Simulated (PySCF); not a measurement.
C₂HBN₂O₃. Atoms are numbered in the order given.

```xyz
9

B     -0.7732     0.0014     0.0000
N     -0.4253     1.3974     0.0000
C      0.4344     2.2470     0.0000
O      1.1959     3.1337     0.0000
N      0.2529    -0.9949     0.0000
C      0.6168    -2.1451     0.0000
O      1.0565    -3.2288     0.0000
O     -2.0726    -0.3814     0.0000
H     -2.6726     0.3760     0.0000
```

Geometry: r2SCAN-D4/def2-SVP. One conformer was computed; it need not be the lowest.

Level of theory: PBE0/def2-TZVP run with PySCF.

ESP charges are fitted to the potential on shells at 1.4 to 2.0 van der Waals radii. Atomic charges (e):

| atom | ESP fit | meta-Löwdin | IAO | Löwdin |
|---|---|---|---|---|
| B1 | 0.88 | 0.43 | 0.53 | -0.87 |
| N2 | -0.71 | -0.34 | -0.42 | 0.27 |
| C3 | 0.72 | 0.52 | 0.57 | -0.27 |
| O4 | -0.37 | -0.33 | -0.34 | 0.21 |
| N5 | -0.62 | -0.33 | -0.40 | 0.29 |
| C6 | 0.68 | 0.52 | 0.57 | -0.27 |
| O7 | -0.37 | -0.34 | -0.35 | 0.20 |
| O8 | -0.68 | -0.50 | -0.54 | 0.22 |
| H9 | 0.44 | 0.37 | 0.39 | 0.22 |

Computed Mayer and Wiberg (Löwdin basis) orders of the bonds:
| bond | Mayer | Wiberg |
|---|---|---|
| B1–N2 | 1.14 | 1.43 |
| N2–C3 | 2.04 | 2.32 |
| C3–O4 | 2.14 | 2.85 |
| B1–N5 | 1.17 | 1.44 |
| N5–C6 | 2.05 | 2.33 |
| C6–O7 | 2.14 | 2.85 |
| B1–O8 | 1.41 | 2.00 |
| O8–H9 | 0.86 | 0.93 |
